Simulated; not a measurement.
Reaction (cleavage of the Si–B bond): `CB[Si](Cl)(Cl)Cl` + HCl → `Cl[Si](Cl)(Cl)Cl` + `BC`

Isolated molecules relaxed with PBE0-D4/def2-TZVP; ΔE leaves out vibrations. CCSD(T)/CBS adds triple-zeta CCSD(T) − MP2 to the extrapolated MP2 energy (def2 sets, frozen cores). This one scheme is used for every species. DFT in def2-TZVPP. Each species was taken in one conformer, which may not be the lowest.

CCSD(T)/CBS gives -93.6 kJ/mol.

Q: Another level gave -80.8 kJ/mol. Which?
A. BLYP/def2-TZVPP
B. PBE-D4/def2-TZVPP
C. LC-ωPBE/def2-TZVPP
D. BHLYP-D4/def2-TZVPP

A: B. PBE-D4 -80.8, BHLYP-D4 -97.3, LC-ωPBE -92.7, BLYP -87.8 kJ/mol.

Largest T1 diagnostic among the species: 0.010.

At CCSD(T), def2-SVP lies +8.9 kJ/mol from the extrapolated value and def2-TZVPP +4.1 kJ/mol. Leaving LDA and LC-ωPBE aside and taking each functional with its dispersion term where it has one, the values, not all of them listed here, spread over 17.4 kJ/mol, from ωB97M-V to PBE-D4.

CCSD(T)/CBS has its own doubt, a few kJ/mol and more with outer-core shells, so smaller differences from it don't rank the levels.

Wall-clock times of runs on species here (2 to 10 atoms): CCSD(T)/def2-SVP single point (4 runs), 0.1 to 6.5 s each; PBE0-D4/def2-TZVP vibrational analysis (4 runs), 1.5 s to 3.3 min each. They ran on 2 to 4 threads of AMD EPYC 7B13 (where recorded). Some hosts were shared with other jobs. The program was a development build.
